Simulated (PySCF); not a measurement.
# Heteronuclear NMR

Geometry (Å), atoms numbered from 1 in this order:
```xyz
23

C     3.230   -1.591    0.380
N     2.626   -0.763   -0.333
Si    1.884    0.762   -0.062
Si   -0.344    0.555   -0.593
O    -1.195    1.753    0.117
C    -0.959    3.112   -0.044
N    -1.073   -0.832    0.105
C    -2.436   -0.869    0.576
C    -0.572   -2.134   -0.243
H     3.451   -1.455    1.442
H     3.573   -2.526   -0.058
H     2.603    1.580   -1.051
H     2.174    1.397    1.243
H    -0.579    0.682   -2.055
H    -1.170    3.424   -1.070
H    -1.617    3.655    0.636
H     0.082    3.360    0.184
H    -2.754    0.140    0.812
H    -2.500   -1.487    1.476
H    -3.111   -1.290   -0.179
H    -0.611   -2.799    0.625
H     0.457   -2.054   -0.580
H    -1.164   -2.591   -1.046
```

Calculated, not measured (PySCF 2.14.0 with density-fitted response routines): NMR shieldings at PBE0/pcSseg-1/GIAO, geometry: GFN2-xTB. Single conformer, no solvent, non-relativistic, averaged over atoms made equivalent by symmetry, fast rotation or ring inversion.

Problem. Predict the ²⁹Si NMR data.

Solution. 
| atoms | environment | σ (ppm) | δ (ppm) |
| --- | --- | --- | --- |
| Si4 | silicon bonded to N, O, Si, H | 369.4 | -23.7 |
| Si3 | silicon bonded to N, Si, 2 H | 409.9 | -56.9 |

Shieldings were converted by a linear fit to measured shifts: ²⁹Si (scatter 8.9 ppm rms, 25.8 ppm with the 6 outliers that the fit left out vs TMS, solution or neat liquid). A few per cent of atoms miss by over 2 rms, more outside the fitted compound classes.

On a 300 MHz spectrometer ²⁹Si resonates near 59.6 MHz, so 1 ppm is 59.6 Hz.

Problem. Predict the ¹⁵N NMR data.

Solution. 
```csv
atoms,environment,σ (ppm),δ (ppm)
N2,imine nitrogen,-146.7,-12.9
N7,"nitrogen bonded to 2 C, Si",253.7,-381.8
```

Shieldings were converted by a linear fit to measured shifts: ¹⁵N: δ = -148.07 − 0.921σ (rms 6.3 ppm, 71 shifts vs CH3NO2, solution or neat liquid). Occasional misses reach two or three times the rms, and more in compound classes unlike the fitted ones.

On a 500 MHz spectrometer ¹⁵N resonates near 50.7 MHz, so 1 ppm is 50.7 Hz.

Problem. Where does ¹⁷O resonate?

Solution. 
```tsv
atoms	environment	σ (ppm)	δ (ppm)
O5	oxygen bonded to C, Si	332.5	-36.1
```

Shieldings were converted by a linear fit to measured shifts: ¹⁷O (scatter 10.7 ppm rms, 12.2 ppm with the 3 outliers that the fit left out vs liquid water, solution or neat liquid). Occasional misses reach two or three times the rms, and more in compound classes unlike the fitted ones.

On a 500 MHz spectrometer ¹⁷O resonates near 67.8 MHz, so 1 ppm is 67.8 Hz.

The PBE0/pcSseg-1 NMR shielding run behind this (23 atoms in its input) needed 52 s of wall time on one thread of Arm Neoverse V2, with a peak memory of 1.1 GiB. The host was shared, so the time is rough.
